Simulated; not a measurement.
What each rung costs, and what it gives

The pair of F⁻ (SMILES [F-], atom 1) and CH₂F₂ (SMILES FCF, atoms 2–6), both closed shells, in one local arrangement (a lower one may exist), relaxed at PBE0-D4/def2-TZVPD:

```
6
angstrom
F -0.9066 1.1036 -1.8499
F -0.0351 -1.5305 0.3471
C 0.1198 -0.1592 0.3416
F 1.4621 0.0682 0.5672
H -0.2283 0.3006 -0.6309
H -0.4120 0.2172 1.2249
```

Interaction energies are counterpoise-corrected; the time is that of the whole pair.

Computed with an electronic-structure code (basis: as named in each row); correlated methods freeze the cores. B3LYP uses VWN-RPA correlation. Extrapolation: Hartree–Fock as exp(−7.88 √X), correlation as X^−2.97.

Times are rough, for one single point on 4 threads of a shared host (Arm Neoverse V1).

The estimate by CCSD(T) at an estimated basis limit (MP2 extrapolated from triple and quadruple zeta, plus CCSD(T) − MP2 in triple zeta) is -21.84 kcal/mol.

```
   method        basis  time (s)  interaction energy (kcal/mol)  method less estimate
       HF       STO-3G   under 1                         -21.15                  0.68
   PBE-D4       STO-3G   under 1                         -18.78                  3.06
    SPW92     def2-SVP   under 1                         -29.62                 -7.79
 B3LYP-D4        6-31G   under 1                         -28.83                 -6.99
   PBE-D4     def2-SVP   under 1                         -24.60                 -2.76
  PBE0-D4     def2-SVP   under 1                         -25.92                 -4.08
  CCSD(T)     def2-SVP   under 1                         -21.25                  0.58
revPBE-D4  def2-TZVPPD   under 1                         -19.89                  1.94
   PBE-D4  def2-TZVPPD         1                         -21.52                  0.31
  BLYP-D4  def2-TZVPPD         1                         -20.37                  1.46
  PBE0-D4  def2-TZVPPD         1                         -22.57                 -0.73
 B3LYP-D4  def2-TZVPPD         1                         -21.82                  0.02
 HSE06-D4  def2-TZVPPD         1                         -22.54                 -0.71
  wB97M-V     def2-SVP         2                         -24.39                 -2.55
r2SCAN-D4  def2-TZVPPD         2                         -22.11                 -0.27
   B2PLYP  def2-TZVPPD         2                         -20.92                  0.92
  wB97X-V  def2-TZVPPD         3                         -21.56                  0.28
  wB97M-V  def2-TZVPPD         4                         -21.74                  0.10
   B97M-V  def2-TZVPPD         4                         -21.20                  0.64
      MP2  def2-QZVPPD         6                         -20.94                  0.90
  CCSD(T)  def2-TZVPPD        46                         -20.75                  1.09
```

No T1 diagnostic of these runs exceeds 0.023.
